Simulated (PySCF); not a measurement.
**How methods differ on the ionisation energy of Bh⁹³⁺**

Bh⁹³⁺ [Ne] 3s2 3p2 (3P) → Bh⁹⁴⁺ [Ne] 3s2 3p1 (2P), as a difference of total energies. All numbers are calculated (PySCF 2.14, the spin-free X2C one-electron Hamiltonian (Gaussian nucleus), in an even-tempered Gaussian basis (16 s from 39 bohr⁻², ratio 2.5; 13 p from 51 bohr⁻², ratio 2.5; 4 d from 190 bohr⁻², ratio 2.7; 4 f from 280 bohr⁻², ratio 2.7)). Correlated levels: outer shells: 1s2 frozen; virtual orbitals above 40 to 60 times the deepest correlated orbital energy dropped. The calculations carry no spin-orbit coupling.

```tsv
method	ionisation energy (eV)
UHF	15368.7
LDA	15367.7
PBE	15370.8
PBE0	15370.6
r2SCAN	15372.4
r2SCANh	15372.1
M06	15370.0
MP2 (outer shells)	15369.7
SCS-MP2 (outer shells)	15369.5
```

Spin-orbit coupling is strong in these open shells (close to jj coupling). The scalar numbers leave it out and a first-order estimate fails, so it can dominate the gap to the real levels.

Breit and QED terms and the two-electron picture change are absent.

For comparison: 17000 ± 400 eV (theoretical estimate listed by NIST; NIST Atomic Spectra Database, ionization energies).
